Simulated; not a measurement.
Born–Oppenheimer molecular dynamics of CH5GaO (8 atoms, charge 0, multiplicity 1). It starts at the highest image of a converged band. Of that band: Neighbouring images differ by up to 1.6 eV, so the band resolves the path poorly. A vibrational analysis at the climbing image gives 2 clearly imaginary modes (1113i, 42i cm⁻¹): a point of higher order, so a lower path passes nearby.

Method: RKS PBE-D4/def2-SVP.

* ensemble: NVE (velocity Verlet)
* time step: 0.5 fs
* steps asked: 200
* starting velocities drawn for: 100 K
* seed: 3081

First frame:

```xyz
8
Properties=species:S:1:pos:R:3
Ga -0.313 -0.308 0.599
H 1.117 -0.147 1.379
O 1.594 0.102 -0.018
H 2.135 -0.714 -0.050
C -1.589 -0.024 -0.906
H -2.368 -0.811 -0.951
H -2.092 0.956 -0.771
H -1.011 -0.006 -1.853
```

(1) How far do the bonds stretch over the last three quarters of this one trajectory? (Pairs bonded in most of those frames.)

Results:

(1) 
```
  bond  mean (Å)  spread (Å)  shortest  longest
Ga1–H2     1.677       0.110      1.47     1.86
Ga1–O3     1.849       0.124      1.67     2.03
Ga1–C5     1.982       0.020      1.96     2.02
 O3–H4     0.981       0.008      0.97     1.00
 C5–H6     1.114       0.010      1.09     1.13
 C5–H7     1.113       0.013      1.09     1.14
 C5–H8     1.117       0.013      1.09     1.15
```

Mean temperature of the second half: 1461 K. The conserved energy stayed within 0.11 meV per atom of its start (net change 0.0076 meV per atom), so the integration is sound. The kinetic energy rose, since the run started high on the potential surface and went downhill. A run of 0.1 ps of so small a system gives no equilibrium averages. The orbitals stay closed-shell, which can raise the energy where a bond breaks towards radicals; this wasn't checked here.

Run time: 4 min on 2 threads of Arm Neoverse V1, on a shared host, peak memory 0.12 GiB.
